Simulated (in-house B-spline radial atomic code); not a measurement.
Successive ionisation energies of radon; each step leads to the configuration of the next row (after the last: [Kr] 4d3/2(4) 4d5/2(3)). Dirac energy differences include first-order Breit, QED and recoil terms. NIST's values go from ground level to ground level; the uncertainty of those that are theory runs from under 0.1 % in few-electron ions to several per cent in heavy many-electron ones. Computed with a radial B-spline atomic code at the basis-set limit: Dirac-Hartree-Fock, jj configuration that fills j = l - 1/2 first, finite nuclei.

A number in brackets counts the electrons of a j subshell.

| ion | configuration | ionisation energy (eV) | tabulated value (eV) | tabulated kind | computed minus tabulated (eV) | highest orbital | largest mean radius (bohr) |
| --- | --- | --- | --- | --- | --- | --- | --- |
| Rn38+ | [Kr] 4d10 4f5/2(2) | 1639.4 | 1660 | tabulated theory | -20.6 | 4f5/2 | 0.36212 |
| Rn39+ | [Kr] 4d10 4f5/2(1) | 1706.8 | 1720 | tabulated theory | -13.2 | 4f5/2 | 0.3601 |
| Rn40+ | [Kr] 4d10 | ? | ? | tabulated theory | ? | ? | ? |
| Rn41+ | [Kr] 4d3/2(4) 4d5/2(5) | ? | ? | tabulated theory | ? | ? | ? |
| Rn42+ | [Kr] 4d3/2(4) 4d5/2(4) | 2160.5 | 2158 | tabulated theory | 2.5 | 4d5/2 | 0.35479 |

(1) Fill in the row of Rn40+.

(2) Fill in the row of Rn41+.

Answers

(1) ionisation energy (eV): 2032.7; tabulated value (eV): 2033; computed minus tabulated (eV): -0.3; highest orbital: 4d5/2; largest mean radius (bohr): 0.35807.

(2) ionisation energy (eV): 2096.3; tabulated value (eV): 2094; computed minus tabulated (eV): 2.3; highest orbital: 4d5/2; largest mean radius (bohr): 0.35642.

Timing: 6 timed runs behind this took 0.38 to 0.81 s of wall time each (median 0.56 s), on one thread (processor not recorded).
